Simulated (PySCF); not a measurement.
# Spin states and ions at one geometry of [Pt(SH)(C2H4)]−

PySCF 2.14.0, RKS B3LYP, Pt def2-SVP with ECP60, S def2-SVP, H def2-SVP, C def2-SVP; non-relativistic Hamiltonian with scalar-relativistic core potentials where named; density fitting; no spin-orbit coupling; singlets restricted, open shells unrestricted. The geometry is relaxed for charge -1, singlet, vacuum:

```xyz
9

Pt    0.0000    0.0138   -0.0617
S     0.0000   -0.0304    2.2611
H     0.0000    1.3056    2.5242
C     0.7130   -0.0049   -2.0334
C    -0.7130   -0.0049   -2.0334
H     1.2640   -0.9246   -2.2772
H     1.2620    0.9120   -2.2918
H    -1.2640   -0.9246   -2.2772
H    -1.2620    0.9120   -2.2918
```

Energies count from the relaxed state; an electron taken off or put on is at rest in vacuum. Charges and spins are Mulliken's.

| state | energy (eV) | spin squared | charge on Pt1 (e) | spin on Pt1 (e) | dipole about the centre of mass (D) |
| --- | --- | --- | --- | --- | --- |
| charge -1, singlet, vacuum | 0.00 | 0.00 | -0.50 | 0.00 | 2.56 |
| charge -1, triplet, vacuum | 3.28 | 2.00 | -0.31 | 1.28 | 1.53 |

**Question.** What does the state charge 0, doublet, vacuum give?

**Answer.** energy (eV) 2.77, spin squared 0.75, charge on Pt1 (e) 0.05, spin on Pt1 (e) 0.86, dipole about the centre of mass (D) 2.94.

With an electron taken off (doublet) the charges change, summed by element, by Pt +0.54 e, S +0.16 e, H +0.38 e, C -0.08 e. The vertical ionisation energy is 2.77 eV, against −ε(HOMO) = 0.66 eV of the relaxed state. The level lies 2.1 eV too high, as is usual for semilocal functionals and global hybrids, which keep a self-interaction error.

Open shells may have lower solutions than those found. The basis has no diffuse functions, which an anion needs.

Cost: 4 timed runs behind this (inputs of 9 atoms) took 4.9 to 17 s of wall time each, on 2 threads of Arm Neoverse V2. The hosts were shared with other jobs.
